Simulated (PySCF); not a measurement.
Isomers of C5H10N2SSi, mass 158.033 u with the commonest isotopes. The calculation used PBE0/pcSseg-1 in PySCF (dipole) on a GFN2-xTB geometry, gas phase. One conformer each, none proved a minimum here; rigid rotors.

Problem. Order these by out-of-plane moment Σ m c² = (Ia + Ib − Ic)/2, smallest first.
A. `[H]/[N:5]=[C:4](\[CH2:3][C:2]#[N:1])[CH2:6][CH2:7][S:8][SiH3:9]` with C2–C3–C4–N5 117°, C3–C4–C6–C7 -102°, C4–C6–C7–S8 65°, C6–C7–S8–Si9 -175°
B. `[N:1]#[C:2][CH2:3][C:4]1([NH:5][SiH2:6][SH:7])[CH2:8][CH2:9]1` with C2–C3–C4–N5 62°, C3–C4–N5–Si6 140°, C4–N5–Si6–S7 -179°, N5–Si6–S7–H 52°
C. `C[Si](C)(C)C1=CN=NS1`
D. `[CH3:1][S:2][C@@H:3]1[CH2:4][CH2:5][Si@@:6]1([NH2:7])[C:8]#[N:9]` with C1–S2–C3–C4 -75°, C5–Si6–N7–H 171° and -50°
E. `[CH3:1][CH2:2][c:3]1[cH:4][c:5]([S:6][SiH3:7])[n:8][nH:9]1` with C1–C2–C3–C4 -89°, C4–C5–S6–Si7 -178°
F. `C[Si](C)(C)C1=NN=CS1`

Solution. E (26.66 u·Å²), B (40.79 u·Å²), A (67.46 u·Å²), F (82.96 u·Å²), C (83.41 u·Å²), D (125.48 u·Å²).

Problem. Order these by rotational constant B, smallest first.
A. `[H]/[N:5]=[C:4](\[CH2:3][C:2]#[N:1])[CH2:6][CH2:7][S:8][SiH3:9]` with C2–C3–C4–N5 117°, C3–C4–C6–C7 -102°, C4–C6–C7–S8 65°, C6–C7–S8–Si9 -175°
B. `C[Si](C)(C)C1=CN=NS1`
C. `C[Si](C)(C)c1nncs1`
D. `[N:1]#[C:2][CH2:3][C:4]1([NH:5][SiH2:6][SH:7])[CH2:8][CH2:9]1` with C2–C3–C4–N5 62°, C3–C4–N5–Si6 140°, C4–N5–Si6–S7 -179°, N5–Si6–S7–H 52°
E. `[CH3:1][CH2:2][c:3]1[cH:4][c:5]([S:6][SiH3:7])[n:8][nH:9]1` with C1–C2–C3–C4 -89°, C4–C5–S6–Si7 -178°
F. `[CH3:1][S:2][C@@H:3]1[CH2:4][CH2:5][Si@@:6]1([NH2:7])[C:8]#[N:9]` with C1–S2–C3–C4 -75°, C5–Si6–N7–H 171° and -50°

Solution. A (533.5 MHz), E (578.8 MHz), D (677.8 MHz), F (692.8 MHz), B (801.4 MHz), C (823.1 MHz).

Problem. Order these by rotational constant A, smallest first.
A. `[N:1]#[C:2][CH2:3][C:4]1([NH:5][SiH2:6][SH:7])[CH2:8][CH2:9]1` with C2–C3–C4–N5 62°, C3–C4–N5–Si6 140°, C4–N5–Si6–S7 -179°, N5–Si6–S7–H 52°
B. `[CH3:1][S:2][C@@H:3]1[CH2:4][CH2:5][Si@@:6]1([NH2:7])[C:8]#[N:9]` with C1–S2–C3–C4 -75°, C5–Si6–N7–H 171° and -50°
C. `C[Si](C)(C)c1nncs1`
D. `[H]/[N:5]=[C:4](\[CH2:3][C:2]#[N:1])[CH2:6][CH2:7][S:8][SiH3:9]` with C2–C3–C4–N5 117°, C3–C4–C6–C7 -102°, C4–C6–C7–S8 65°, C6–C7–S8–Si9 -175°
E. `[CH3:1][CH2:2][c:3]1[cH:4][c:5]([S:6][SiH3:7])[n:8][nH:9]1` with C1–C2–C3–C4 -89°, C4–C5–S6–Si7 -178°
F. `C[Si](C)(C)c1cnns1`

Solution. A (1694 MHz), B (1851 MHz), C (1966 MHz), F (2011 MHz), D (2336 MHz), E (3434 MHz).

```json
{"SMILES": "CS[C@@H]1CC[Si@@]1(N)C#N", "point group": "C1", "Ia (u·Å²)": "273.00", "Ib (u·Å²)": "729.44", "Ic (u·Å²)": "751.49", "κ": "-0.97", "μa (D)": "3.18", "μb (D)": "1.29", "μc (D)": "1.51"}
{"SMILES": "C[Si](C)(C)c1nncs1", "point group": "Cs", "Ia (u·Å²)": "257.11", "Ib (u·Å²)": "613.98", "Ic (u·Å²)": "705.18", "κ": "-0.83", "μa (D)": "1.39", "μb (D)": "2.79", "μc (D)": "0.00"}
{"SMILES": "C[Si](C)(C)c1cnns1", "point group": "Cs", "Ia (u·Å²)": "251.28", "Ib (u·Å²)": "630.61", "Ic (u·Å²)": "715.07", "κ": "-0.85", "μa (D)": "4.50", "μb (D)": "0.27", "μc (D)": "0.00"}
{"SMILES": "CCc1cc(S[SiH3])n[nH]1", "point group": "C1", "Ia (u·Å²)": "147.19", "Ib (u·Å²)": "873.17", "Ic (u·Å²)": "967.05", "κ": "-0.96", "μa (D)": "3.92", "μb (D)": "1.76", "μc (D)": "0.28"}
{"SMILES": "[H]/N=C(\\CC#N)CCS[SiH3]", "point group": "C1", "Ia (u·Å²)": "216.33", "Ib (u·Å²)": "947.25", "Ic (u·Å²)": "1028.66", "κ": "-0.95", "μa (D)": "3.54", "μb (D)": "1.30", "μc (D)": "1.50"}
{"SMILES": "N#CCC1(N[SiH2]S)CC1", "point group": "C1", "Ia (u·Å²)": "298.38", "Ib (u·Å²)": "745.56", "Ic (u·Å²)": "962.36", "κ": "-0.74", "μa (D)": "1.32", "μb (D)": "3.62", "μc (D)": "1.93"}
```

Run times: 6 timed runs behind this (PBE0/pcSseg-1 NMR shielding; inputs of 19 atoms) needed 37 s to 1.8 min of wall time each (median 58 s), on one thread of various Arm Neoverse and Intel Xeon processors (where recorded). Some hosts were shared, so the times are rough.
